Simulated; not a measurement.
Reactions of CH6OSSi, SMILES `[SiH3]OCS`.

Program: an electronic-structure code. Geometries: PBE0-D4/def2-TZVP. ΔE: electronic, gas phase. CBS: MP2 limit from def2 TZ/QZ plus the TZ coupled-cluster correction, frozen cores. This one scheme is used for every species, atoms too. Functionals use def2-TZVPP. No spin–orbit coupling; open shells (•) take unrestricted orbitals. Spin–orbit coupling would lower the free atoms: a little for C, O, S, Si. Bonds to Ga are less sure, by a few kJ/mol each and by 10 to 20 or more in all where they break to atoms, as the def2 sets lack core-valence functions. Scalar relativity is left out up to krypton. One conformer a species, not always the lowest.

| reaction | B2PLYP (kJ/mol) |
| --- | --- |
| `[SiH3]OCS` + `O=CO[SiH2]F` → `O=C([SiH3])O[SiH2]F` + `OCS` | 105 |
| `[SiH3]OCS` + CH₃OH → `OCCO[SiH3]` + H₂S | -34 |
| `[SiH3]OCS` + `N=C(N)O` → `N=C(N)O[SiH3]` + `OCS` | 10 |
| `[SiH3]OCS` → C• + 6 H• + O• + S• + Si• | 3310 |
| `[SiH3]OCS` + `[SiH3]SS` → `[SiH3]SS[SiH3]` + `OCS` | 34 |
| `[SiH3]OCS` + CH₃SH → `SCCS` + silanol | -50 |
| `[SiH3]OCS` + `CC1C[SiH2]1` → `[SiH3]CC1C[SiH2]1` + `OCS` | 102 |
| `[SiH3]OCS` + disilane → `[SiH3][SiH2]CS` + silanol | -74 |
| `[SiH3]OCS` + `[OH][Ga]([Cl])[Cl]` → `[SiH3][O][Ga]([Cl])[Cl]` + `OCS` | -8 |
| `[SiH3]OCS` + H₂O → `OCO[SiH3]` + H₂S | 5 |

Problem. Give the CCSD(T)/CBS values in the same order. (Best estimate.)

Solution. The calculation gave: 100, -37, 7, 3362, 26, -60, 95, -82, -10, 12 kJ/mol.

Largest T1 diagnostic: 0.015, for `O=C([SiH3])O[SiH2]F`.

Wall times of runs on species here (3 to 15 atoms): PBE0-D4/def2-TZVPP single point (22 runs), 0.2 to 6 s each; PBE0-D4/def2-TZVP vibrational analysis (17 runs), 0.8 s to 6 min each. They ran on 2 to 4 threads of various AMD EPYC, Arm Neoverse and Intel Xeon processors (where recorded). Some hosts were shared, so the times are rough. The program was a development build.
